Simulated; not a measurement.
The numbers below are computed, except where a source is named.
All-electron atom: Am4+ in [Rn] 5f5 (the NIST ground configuration). Code: a radial shooting solver on a logarithmic mesh with Libxc functionals. Model: Dirac Kohn-Sham, PBE, spin-unpolarised, spherical densities, finite nucleus; open shells are shared between the two j in proportion to 2j + 1; Fermi nuclear charge, rms radius 5.9048 fm.

Spin-orbit splittings of the eigenvalues, e(l+1/2) - e(l-1/2), with zeta = 2 splitting/(2l+1) and mean radii in bohr:

[
 {"shell": "2p", "occ.": "6", "splitting (eV)": "4494", "zeta (eV)": "2996", "<r> j=l-1/2": "0.04333", "<r> j=l+1/2": "0.05398"},
 {"shell": "3p", "occ.": "6", "splitting (eV)": "1044", "zeta (eV)": "696.1", "<r> j=l-1/2": "0.1314", "<r> j=l+1/2": "0.1505"},
 {"shell": "3d", "occ.": "10", "splitting (eV)": "208.0", "zeta (eV)": "83.21", "<r> j=l-1/2": "0.1295", "<r> j=l+1/2": "0.1351"},
 {"shell": "4p", "occ.": "6", "splitting (eV)": "276.7", "zeta (eV)": "184.4", "<r> j=l-1/2": "0.3015", "<r> j=l+1/2": "0.3387"},
 {"shell": "4d", "occ.": "10", "splitting (eV)": "50.36", "zeta (eV)": "20.14", "<r> j=l-1/2": "0.3341", "<r> j=l+1/2": "0.3451"},
 {"shell": "4f", "occ.": "14", "splitting (eV)": "13.49", "zeta (eV)": "3.854", "<r> j=l-1/2": "0.3313", "<r> j=l+1/2": "0.3366"},
 {"shell": "5p", "occ.": "6", "splitting (eV)": "68.21", "zeta (eV)": "45.48", "<r> j=l-1/2": "0.6488", "<r> j=l+1/2": "0.7276"},
 {"shell": "5d", "occ.": "10", "splitting (eV)": "10.24", "zeta (eV)": "4.098", "<r> j=l-1/2": "0.8049", "<r> j=l+1/2": "0.8320"},
 {"shell": "5f", "occ.": "5", "splitting (eV)": "1.383", "zeta (eV)": "0.3950", "<r> j=l-1/2": "1.174", "<r> j=l+1/2": "1.200"},
 {"shell": "6p", "occ.": "6", "splitting (eV)": "12.23", "zeta (eV)": "8.154", "<r> j=l-1/2": "1.487", "<r> j=l+1/2": "1.690"},
 {"shell": "6d", "occ.": "0", "splitting (eV)": "1.208", "zeta (eV)": "0.4830", "<r> j=l-1/2": "2.196", "<r> j=l+1/2": "2.269"},
 {"shell": "7p", "occ.": "0", "splitting (eV)": "2.703", "zeta (eV)": "1.802", "<r> j=l-1/2": "3.263", "<r> j=l+1/2": "3.584"}
]

Cost: the run behind this took 0.17 s on one thread (processor not recorded).
